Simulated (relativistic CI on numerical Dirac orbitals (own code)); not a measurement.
## What each ingredient does to the levels of Mt⁶¹⁺

Base calculation: Dirac-Coulomb-Breit CI, KLI orbitals optimised for each configuration, model QED (radiative potential, 1s self-energy scaled to tabulated hydrogen-like ionisation energies), unscaled Slater integrals.

CI space (outside the closed core [Ar] 3d10): 4s2.4p6.4d10.4f2, 4s2.4p6.4d9.4f3, 4s2.4p5.4d10.4f3, 4s2.4p6.4d10.4f.5s, 4s2.4p6.4d10.4f.5p, 4s2.4p6.4d10.5s2, 4s.4p6.4d10.4f3, 4s2.4p6.4d9.4f2.5s, 4s2.4p6.4d10.5s.5p, 4s2.4p6.4d10.4f.5d, 4s2.4p6.4d9.4f.5s2, 4s2.4p6.4d9.4f2.5p, 4s2.4p6.4d10.5s.5d, 4s2.4p6.4d10.5p2, 4s2.4p6.4d10.4f.5f, 4s2.4p6.4d9.4f.5s.5p. Levels of other configurations are missing.

Variants: (1) P86 correlation estimate; (2) Breit term removed; (3) QED terms removed. Shifts of the energy above 4s2.4p6.4d10.4f2 3H_4, in eV, for the lowest level and the first level of each name with at least 55 % of one term (blank where a level changes its place among those of its configuration and J or its character, or is not in the variant):

| Level | Base | Δ(1) | Δ(2) | Δ(3) |
| --- | --- | --- | --- | --- |
| 4s2.4p6.4d10.4f2 3H_4 | 0.000 | 0.000 | 0.000 | 0.000 |
| 4s2.4p6.4d10.4f2 3F_2 | 6.433 | 0.000 | -0.378 | -0.001 |
| 4s2.4p6.4d10.4f2 3P_0 | 23.342 | 0.000 | -0.824 | -0.004 |
| 4s2.4p6.4d10.4f2 3H_5 | 38.613 | 0.000 | +1.204 | -0.125 |
| 4s2.4p6.4d10.4f2 3F_3 | 42.312 | 0.000 | +0.806 | -0.124 |
| 4s2.4p6.4d10.4f2 1I_6 | 49.863 | 0.000 | +1.691 | -0.128 |
| 4s2.4p6.4d10.4f2 3P_1 | 55.139 | 0.000 | +0.282 | -0.124 |
| 4s2.4p6.4d10.4f2 3H_6 | 81.054 | 0.000 | +2.447 | -0.246 |
| 4s2.4p6.4d10.4f2 3F_4 | 82.030 | 0.000 | +2.081 | -0.249 |
| 4s2.4p6.4d10.4f2 1S_0 | 108.253 | 0.000 | +1.098 | -0.245 |
| 4s2.4p6.4d9.4f3 5G°_2 | 380.149 | +0.217 | +0.902 | +0.320 |

At this charge energies of transitions that change n are usually good to better than 1 %, and those within a shell (Δn = 0) to a few per cent.

Ionisation energy from the two ground configurations alone: base 3896.53 eV; P86 correlation estimate 3898.79 eV; Breit term removed 3898.33 eV.

LS names give the leading component of a level, which can be under half, so a name can repeat, a term be missing and a line seem to break the LS rules.

Cost: 4 timed runs behind this took 1.3 to 1.9 s of wall time each, on one thread (processor not recorded).
